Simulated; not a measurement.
Compare A (`C[C@@H]1CCC[C@@H](C)C1`) with its isomer B (`CC/C=C\C(C)(C)C`).

Gas-phase electronic energies from the program, PBE0-D4/def2-TZVP geometries. CCSD(T)/CBS is the MP2 limit (def2-TZVPP, def2-QZVPP) plus CCSD(T) − MP2 in def2-TZVPP, frozen cores. DFT in def2-TZVPP. B3LYP here is the variant with VWN-RPA as its local correlation; programs differ in this. One conformer a species, not always the lowest.

Task: Which isomer does CCSD(T)/CBS put lower? Give the gap. (An estimate is asked.)

Result: the program gave: A, by 22.0 kcal/mol.

Task: Give E(B) − E(A) in kcal/mol with BLYP-D4, CCSD(T)/def2-SVP, PBE-D4, LDA (SPW92), B3LYP-D4, r2SCAN-D4, PBE0-D4. (An estimate is asked.)

Result: Computed: BLYP-D4 16.2, CCSD(T)/def2-SVP 24.1, PBE-D4 21.9, LDA (SPW92) 28.4, B3LYP-D4 19.3, r2SCAN-D4 22.6, PBE0-D4 25.3. None reverses the order clearly.

Largest T1 diagnostic: 0.009.

In def2-TZVPP, CCSD(T) changes the Hartree–Fock value by +1.9 kcal/mol (the triples alone add −0.7 kcal/mol) and MP2 changes it by +3.5 kcal/mol. From PBE to PBE0 (25 % exact exchange), in def2-TZVPP and without D4, E(B) − E(A) moves by +3.5 kcal/mol.

Wall-clock times of runs on species here (24 atoms): CCSD(T)/def2-SVP single point (2 runs), 3.1 to 9.6 s each; CCSD(T)/def2-TZVPP single point (2 runs), 26 to 83 s each. They ran on one NVIDIA H100 GPU, with 4 threads of AMD EPYC 7R13. The hosts and some GPUs were shared with other jobs. The program was a development build.
